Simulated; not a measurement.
Removal energies from the berkelium ion Bk11+, [Hg] 5f6, by Delta-SCF beside the eigenvalue of the level emptied. Calculated with a radial shooting solver on a logarithmic mesh with Libxc functionals: non-relativistic Kohn-Sham, PBE, spin-polarised, spherical densities, point nucleus. Open shells are filled with parallel spins first.

removed from                  final configuration  Delta-SCF (eV)  -eigenvalue (eV)
5f                                       [Hg] 5f5          185.13            174.03
6s                         [Xe] 4f14 5d10 5f6 6s1          187.57            179.90
5d                          [Xe] 4f14 5d9 5f6 6s2          302.80            290.32
5p            [Kr] 4d10 4f14 5s2 5p5 5d10 5f6 6s2          404.43            391.27

Run times: 5 timed runs behind this took 0.22 s of wall time each, on one thread (processor not recorded).
